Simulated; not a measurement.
Relaxation of C3H9Ga (intended: SMILES CC[CH2][GaH2]; every atom displaced at random, sigma 0.30 A). Method: PBE0/def2-TZVP, restricted as run.

Input:
```yaml
crystal:
  periodic: [false, false, false]
  atoms:
    - { symbol: C, position_ang: [-1.2157, 1.3417, 0.1791] }
    - { symbol: C, position_ang: [-1.1895, -0.1332, -0.0724] }
    - { symbol: C, position_ang: [-0.1549, -0.6565, 0.7445] }
    - { symbol: Ga, position_ang: [1.7659, -0.4465, -0.4829] }
    - { symbol: H, position_ang: [-1.8072, 1.2299, -0.5436] }
    - { symbol: H, position_ang: [-0.4415, 1.4519, 0.1384] }
    - { symbol: H, position_ang: [-0.3558, 1.4763, -0.662] }
    - { symbol: H, position_ang: [-0.6074, -0.8894, -0.8204] }
    - { symbol: H, position_ang: [-1.3244, -0.2425, 0.734] }
    - { symbol: H, position_ang: [0.5828, -0.445, 1.7816] }
    - { symbol: H, position_ang: [0.095, -2.0341, 0.2684] }
    - { symbol: H, position_ang: [1.8599, 1.2088, -0.8119] }
    - { symbol: H, position_ang: [2.7929, -1.8614, -0.4528] }
basis:
  gaussian: { orbitals: def2-TZVP }
hamiltonian:
  xc: pbe0
magnetization:
  spin_polarized: false
relax:
  f_tol: 0.004
  max_steps: 150
  escape_saddle: false
```

Output:

```
[...]
reference -55625.61364359 eV, -2044.2035970068 hartree; 29, 29 occupied and 166, 166 virtual orbitals, 1349 factors
relax step  18: F+E_penalty+E_count = -55625.61360714 eV  Δ(F+E_penalty+E_count) = -1.918e-4 eV  max|allowed force component| = 1.065e-1 eV/Å  Δτ_max = 0.0332 Å  (31 SCF iters, accepted)
these checks for a lower state are left out or cut short: starts, cluster_reference, orbital_swaps, neighbouring_geometries, increment
integrals: 0.12 GiB planned
1349 factors; their error is unknown
mean field: 1.11 GiB planned
mean field -55625.61475148 eV, -2044.2036377211 hartree, gradient 9.4e-6 eV, S^2 0.000000; 0 other end points of the search recorded, 0 dependent functions left out
the calculation of the forces begins
reference -55625.61478791 eV, -2044.2036390599 hartree; 29, 29 occupied and 166, 166 virtual orbitals, 1349 factors
relax step  19: F+E_penalty+E_count = -55625.61475148 eV  Δ(F+E_penalty+E_count) = -1.144e-3 eV  max|allowed force component| = 2.155e-2 eV/Å  Δτ_max = 0.0482 Å  (30 SCF iters, accepted)
these checks for a lower state are left out or cut short: starts, cluster_reference, orbital_swaps, neighbouring_geometries, increment
integrals: 0.12 GiB planned
1349 factors; their error is unknown
mean field: 1.11 GiB planned
mean field evaluation 160: about -55625.6153 eV, gradient 1.1e-5 eV
mean field -55625.61528896 eV, -2044.2036574731 hartree, gradient 1.1e-5 eV, S^2 0.000000; 0 other end points of the search recorded, 0 dependent functions left out
the calculation of the forces begins
reference -55625.61532535 eV, -2044.2036588102 hartree; 29, 29 occupied and 166, 166 virtual orbitals, 1349 factors
relax step  20: F+E_penalty+E_count = -55625.61528896 eV  Δ(F+E_penalty+E_count) = -5.375e-4 eV  max|allowed force component| = 5.168e-2 eV/Å  Δτ_max = 0.0932 Å  (30 SCF iters, accepted)
these checks for a lower state are left out or cut short: starts, cluster_reference, orbital_swaps, neighbouring_geometries, increment
integrals: 0.12 GiB planned
1349 factors; their error is unknown
mean field: 1.11 GiB planned
mean field -55625.61556514 eV, -2044.2036676223 hartree, gradient 9.2e-6 eV, S^2 0.000000; 0 other end points of the search recorded, 0 dependent functions left out
the calculation of the forces begins
reference -55625.61560153 eV, -2044.2036689599 hartree; 29, 29 occupied and 166, 166 virtual orbitals, 1349 factors
relax step  21: F+E_penalty+E_count = -55625.61556514 eV  Δ(F+E_penalty+E_count) = -2.762e-4 eV  max|allowed force component| = 3.272e-2 eV/Å  Δτ_max = 0.0081 Å  (32 SCF iters, accepted)
these checks for a lower state are left out or cut short: starts, cluster_reference, orbital_swaps, neighbouring_geometries, increment
integrals: 0.12 GiB planned
1349 factors; their error is unknown
mean field: 1.11 GiB planned
mean field -55625.61533906 eV, -2044.2036593143 hartree, gradient 9.2e-6 eV, S^2 0.000000; 0 other end points of the search recorded, 0 dependent functions left out
the calculation of the forces begins
reference -55625.61537546 eV, -2044.2036606519 hartree; 29, 29 occupied and 166, 166 virtual orbitals, 1349 factors
relax step  22: F+E_penalty+E_count = -55625.61533906 eV  Δ(F+E_penalty+E_count) = +2.261e-4 eV  max|allowed force component| = 1.135e-1 eV/Å  Δτ_max = 0.0162 Å  (31 SCF iters, rejected (line search))
these checks for a lower state are left out or cut short: starts, cluster_reference, orbital_swaps, neighbouring_geometries, increment
integrals: 0.12 GiB planned
1349 factors; their error is unknown
mean field: 1.11 GiB planned
mean field -55625.61563873 eV, -2044.2036703270 hartree, gradient 9.2e-6 eV, S^2 0.000000; 0 other end points of the search recorded, 0 dependent functions left out
the calculation of the forces begins
reference -55625.61567514 eV, -2044.2036716647 hartree; 29, 29 occupied and 166, 166 virtual orbitals, 1349 factors
relax step  23: F+E_penalty+E_count = -55625.61563873 eV  Δ(F+E_penalty+E_count) = -7.360e-5 eV  max|allowed force component| = 1.524e-2 eV/Å  Δτ_max = 0.0081 Å  (32 SCF iters, accepted)
these checks for a lower state are left out or cut short: starts, cluster_reference, orbital_swaps, neighbouring_geometries, increment
integrals: 0.12 GiB planned
1349 factors; their error is unknown
mean field: 1.11 GiB planned
mean field -55625.61570182 eV, -2044.2036726453 hartree, gradient 9.2e-6 eV, S^2 0.000000; 0 other end points of the search recorded, 0 dependent functions left out
the calculation of the forces begins
reference -55625.61573823 eV, -2044.2036739834 hartree; 29, 29 occupied and 166, 166 virtual orbitals, 1349 factors
relax step  24: F+E_penalty+E_count = -55625.61570182 eV  Δ(F+E_penalty+E_count) = -6.309e-5 eV  max|allowed force component| = 6.318e-3 eV/Å  Δτ_max = 0.0270 Å  (31 SCF iters, accepted)
these checks for a lower state are left out or cut short: starts, cluster_reference, orbital_swaps, neighbouring_geometries, increment
integrals: 0.12 GiB planned
1349 factors; their error is unknown
mean field: 1.11 GiB planned
mean field evaluation 192: about -55625.6157 eV, gradient 2.3e-4 eV
mean field -55625.61569713 eV, -2044.2036724731 hartree, gradient 9.2e-6 eV, S^2 0.000000; 0 other end points of the search recorded, 0 dependent functions left out
the calculation of the forces begins
reference -55625.61573355 eV, -2044.2036738112 hartree; 29, 29 occupied and 166, 166 virtual orbitals, 1349 factors
relax step  25: F+E_penalty+E_count = -55625.61569713 eV  Δ(F+E_penalty+E_count) = +4.687e-6 eV  max|allowed force component| = 1.030e-2 eV/Å  Δτ_max = 0.0089 Å  (32 SCF iters, rejected (line search))
these checks for a lower state are left out or cut short: starts, cluster_reference, orbital_swaps, neighbouring_geometries, increment
integrals: 0.12 GiB planned
1349 factors; their error is unknown
mean field: 1.11 GiB planned
mean field -55625.61570485 eV, -2044.2036727567 hartree, gradient 9.2e-6 eV, S^2 0.000000; 0 other end points of the search recorded, 0 dependent functions left out
the calculation of the forces begins
reference -55625.61574126 eV, -2044.2036740948 hartree; 29, 29 occupied and 166, 166 virtual orbitals, 1349 factors
relax step  26: F+E_penalty+E_count = -55625.61570485 eV  Δ(F+E_penalty+E_count) = -3.031e-6 eV  max|allowed force component| = 2.835e-3 eV/Å  Δτ_max = 0.0044 Å  (32 SCF iters, accepted)
these checks for a lower state are left out or cut short: starts, cluster_reference, orbital_swaps, neighbouring_geometries, increment
integrals: 0.12 GiB planned
1349 factors; their error is unknown
mean field: 1.11 GiB planned
mean field -55625.61570678 eV, -2044.2036728275 hartree, gradient 9.2e-6 eV, S^2 0.000000; 0 other end points of the search recorded, 0 dependent functions left out
the calculation of the forces begins
reference -55625.61574319 eV, -2044.2036741657 hartree; 29, 29 occupied and 166, 166 virtual orbitals, 1349 factors
relax step  27: F+E_penalty+E_count = -55625.61570678 eV  Δ(F+E_penalty+E_count) = -1.926e-6 eV  max|allowed force component| = 1.161e-3 eV/Å  Δτ_max = 0.0043 Å  (32 SCF iters, accepted)
integrals: 0.12 GiB planned
1349 factors; their error is unknown
mean field: 1.11 GiB planned
mean field evaluation 224: about -55625.4474 eV, gradient 6.6e-2 eV
mean field -55625.61570678 eV, -2044.2036728275 hartree, gradient 9.2e-6 eV, S^2 0.000000; 1 other end points of the search recorded, 0 dependent functions left out
the calculation of the forces begins
reference -55625.61574319 eV, -2044.2036741657 hartree; 29, 29 occupied and 166, 166 virtual orbitals, 1349 factors
Total energy: -55625.61574319 eV, -2044.2036741657 hartree
Atom 0 at    -0.961722     1.275995     0.018822 Å, force    -0.000180     0.000247    -0.000340 eV/Å
Atom 1 at    -1.013387    -0.241958    -0.027351 Å, force     0.000117     0.000152     0.000576 eV/Å
Atom 2 at     0.244326    -0.890672     0.539533 Å, force     0.000612    -0.000471    -0.000126 eV/Å
Atom 3 at     1.911940    -0.554629    -0.467933 Å, force    -0.001161    -0.001054     0.000591 eV/Å
Atom 4 at    -1.877545     1.725373    -0.372108 Å, force     0.000190     0.000015     0.000035 eV/Å
Atom 5 at    -0.826830     1.633195     1.044082 Å, force     0.000023    -0.000050     0.000033 eV/Å
Atom 6 at    -0.128423     1.661823    -0.578984 Å, force    -0.000072     0.000020     0.000025 eV/Å
Atom 7 at    -1.164982    -0.565272    -1.063136 Å, force    -0.000056    -0.000083    -0.000175 eV/Å
Atom 8 at    -1.895471    -0.585294     0.526809 Å, force     0.000046     0.000015    -0.000079 eV/Å
Atom 9 at     0.400843    -0.586130     1.581013 Å, force    -0.000185     0.000149    -0.000169 eV/Å
Atom 10 at     0.136269    -1.983486     0.575153 Å, force     0.000353     0.000409    -0.000234 eV/Å
Atom 11 at     1.858465    -0.044942    -1.959556 Å, force    -0.000575     0.000719    -0.001096 eV/Å
Atom 12 at     3.316618    -0.844003     0.183658 Å, force     0.000886    -0.000069     0.000959 eV/Å
Dipole moment:    -0.165368    -0.035129     0.088650 e Å
```

Vibrations at the relaxed geometry, end of the output:

```
Atom 5 at    -0.826830     1.633195     1.044083 Å, force    -0.000039     0.000027     0.000020 eV/Å
Atom 6 at    -0.128423     1.661823    -0.578984 Å, force    -0.000076     0.000077     0.000027 eV/Å
Atom 7 at    -1.164982    -0.565272    -1.063136 Å, force    -0.000094    -0.000066    -0.000183 eV/Å
Atom 8 at    -1.895471    -0.585294     0.526809 Å, force     0.000045     0.000020    -0.000087 eV/Å
Atom 9 at     0.400843    -0.586130     1.581012 Å, force    -0.000234     0.000197    -0.000195 eV/Å
Atom 10 at     0.136268    -1.983486     0.575153 Å, force     0.000314     0.000420    -0.000271 eV/Å
Atom 11 at     1.858465    -0.044942    -1.959556 Å, force    -0.000606     0.000759    -0.001094 eV/Å
Atom 12 at     3.316618    -0.844003     0.183658 Å, force     0.000890    -0.000035     0.000952 eV/Å
Dipole moment:    -0.165369    -0.035128     0.088649 e Å
Vibrations: 86.41 112.83 167.66 273.12 349.18 454.54 499.09 570.35 705.26 758.35 800.39 898.22 997.56 1025.59 1095.73 1202.90 1220.92 1307.83 1363.59 1402.90 1431.60 1482.71 1490.87 1496.72 1937.93 1945.71 3016.69 3027.87 3031.04 3053.29 3070.99 3099.04 3118.55 cm⁻¹, zero-point energy 2.882348 eV
```

Outcome: the intended bonds are there; minimum. Another start of this set ends 7.48 kcal/mol lower at this level (C[CH2][GaH][CH3]; Cs). Bonds are judged by distance (1.2 times the sum of covalent radii, 1.32 for bridging hydrogen, 1.5 where pieces are held stiffly; atoms across a flat four-ring of two O, N, S or halogen bridges, and doubly bridged s-block atoms, are not joined).
